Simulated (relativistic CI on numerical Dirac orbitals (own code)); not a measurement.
## Level scheme of Rf76+

Computed by Dirac-Coulomb-Breit CI, orbitals from a KLI potential per configuration, QED by a radiative potential, unscaled Slater integrals (own radial code, finite nucleus).

Configuration list (outside the closed core [Ne] 3s2): 3p⁶3d¹⁰, 3p⁶3d⁹4s, 3p⁶3d⁹4p, 3p⁶3d⁹4d, 3p⁵3d¹⁰4s, 3p⁶3d⁹4f, 3p⁶3d⁸4s², 3p⁵3d¹⁰4p, 3p⁶3d⁸4s4p, 3p⁵3d¹⁰4d, 3p⁶3d⁸4s4d, 3p⁶3d⁹5s, 3p⁶3d⁸4p², 3p⁵3d⁹4s², 3p⁵3d¹⁰4f, 3p⁶3d⁹5p. Levels of other configurations are missing.

```tsv
No.	Configuration	Term	J	E (Ry)	%	Next component (%)	Landé g	Lifetime (s)
1	3p⁶3d¹⁰	¹S	0	0.000	100			
2	3p⁶3d⁹4s	³D	3	255.228	100		1.310	
3	3p⁶3d⁹4s	¹D	2	255.479	59	41 ³D	1.043	1.31e-11
4	3p⁶3d⁹4p	³P°	2	268.568	49	35 ³D°	1.268	9.21e-12
5	3p⁶3d⁹4p	³F°	3	268.664	45	33 ¹F°	1.087	9.12e-12
6	3p⁶3d⁹4s	³D	1	279.972	100		0.470	3.19e-09
7	3p⁶3d⁹4s	³D	2	280.105	59	41 ¹D	1.074	1.64e-11
8	3p⁶3d⁹4p	³F°	2	293.242	75	19 ¹D°	0.740	9.21e-12
9	3p⁶3d⁹4p	³D°	1	293.725	50	33 ¹P°	0.809	1.81e-14
10	3p⁶3d⁹4p	³F°	4	315.941	100		1.230	8.86e-14
11	3p⁶3d⁹4p	¹D°	2	316.069	47	40 ³P°	1.190	9.95e-14
12	3p⁶3d⁹4p	¹P°	1	316.191	59	30 ³P°	1.080	1.02e-14
13	3p⁶3d⁹4p	³D°	3	316.568	71	27 ¹F°	1.219	8.64e-14
14	3p⁵3d¹⁰4s	³P°	2	325.431	98	1 3p⁶3d⁹4p ³P°	1.471	1.06e-13
15	3p⁵3d¹⁰4s	¹P°	1	325.896	65	33 ³P°	1.135	7.60e-15
16	3p⁶3d⁹4d	³P	1	333.315	43	32 ³S	1.514	1.42e-13
17	3p⁶3d⁹4d	³D	2	334.285	47	25 ³P	1.157	9.59e-14
18	3p⁶3d⁹4d	³G	4	334.309	51	40 ¹G	1.028	7.44e-14
19	3p⁶3d⁹4d	³F	3	334.812	50	23 ¹F	1.065	7.24e-14
20	3p⁵3d¹⁰4p	³D	2	339.064	47	31 ¹D	1.140	8.45e-14
21	3p⁵3d¹⁰4p	³P	1	339.263	44	27 ³S	1.465	6.69e-14
22	3p⁶3d⁹4p	³P°	0	340.367	100			9.00e-14
23	3p⁶3d⁹4p	³F°	3	340.848	53	40 ¹F°	1.047	8.81e-14
24	3p⁶3d⁹4p	³P°	1	340.859	52	41 ³D°	1.033	4.57e-14
25	3p⁶3d⁹4p	³D°	2	341.205	53	20 ¹D°	1.047	8.55e-14
26	3p⁶3d⁹4d	¹P	1	343.110	56	27 ³S	1.167	8.35e-13
27	3p⁶3d⁹4d	³G	5	343.278	100		1.182	7.63e-13
28	3p⁶3d⁹4d	³D	3	343.801	61	36 ¹F	1.180	7.48e-13
29	3p⁶3d⁹4d	¹D	2	343.967	48	44 ³P	1.175	5.70e-13
30	3p⁶3d⁹4d	³F	4	344.019	80	20 ¹G	1.183	7.30e-13
31	3p⁶3d⁹4d	³P	0	347.237	65	35 ¹S		4.23e-13
32	3p⁶3d⁹4d	³G	3	358.957	82	16 ¹F	0.778	7.38e-14
33	3p⁶3d⁹4d	³D	1	358.978	55	37 ¹P	0.790	7.55e-14
34	3p⁶3d⁹4d	³F	2	359.712	66	29 ¹D	0.781	7.05e-14
35	3p⁶3d⁹4f	³P°	0	361.092	100			1.13e-12
36	3p⁶3d⁹4f	³P°	1	361.558	65	35 ³D°	1.136	1.85e-13
37	3p⁶3d⁹4f	³H°	5	361.864	52	44 ¹H°	1.008	1.08e-12
38	3p⁶3d⁹4f	³D°	2	362.141	54	28 ³F°	1.043	1.06e-12
39	3p⁶3d⁹4f	³F°	3	362.490	54	18 ³G°	1.033	1.05e-12
40	3p⁶3d⁹4f	³G°	4	362.571	51	27 ¹G°	1.013	1.03e-12
41	3p⁶3d⁹4d	¹S	0	363.292	64	34 ³P		6.26e-14
42	3p⁶3d⁹4f	³H°	6	364.599	100		1.150	2.21e-12
43	3p⁶3d⁹4f	¹D°	2	364.811	54	30 ³P°	1.106	2.05e-12
44	3p⁶3d⁹4f	³F°	4	365.365	65	32 ¹G°	1.144	2.13e-12
45	3p⁶3d⁹4f	³G°	5	365.547	83	16 ¹H°	1.150	2.09e-12
```

Energies count from the lowest computed level; ° marks odd parity; lifetimes are radiative, by E1, M1, E2, M2, E3 decay to levels of this space only; some are left blank where a channel outside the calculation adds to the decay or the decay crosses a small, uncertain gap.

The mean weight of the leading LS term, summed over parents, in these 45 levels is 66 %, and that of the leading jj configuration (from the same eigenvectors) 99 %, so jj coupling describes them better and the LS labels are nominal.

At this charge energies of transitions that change n are usually good to better than 1 %, and those within a shell (Δn = 0) to a few per cent.

LS names give the leading component of a level, which can be under half, so a name can repeat, a term be missing and a line seem to break the LS rules.

The run behind this took 1.1 s of wall time on one thread (processor not recorded).
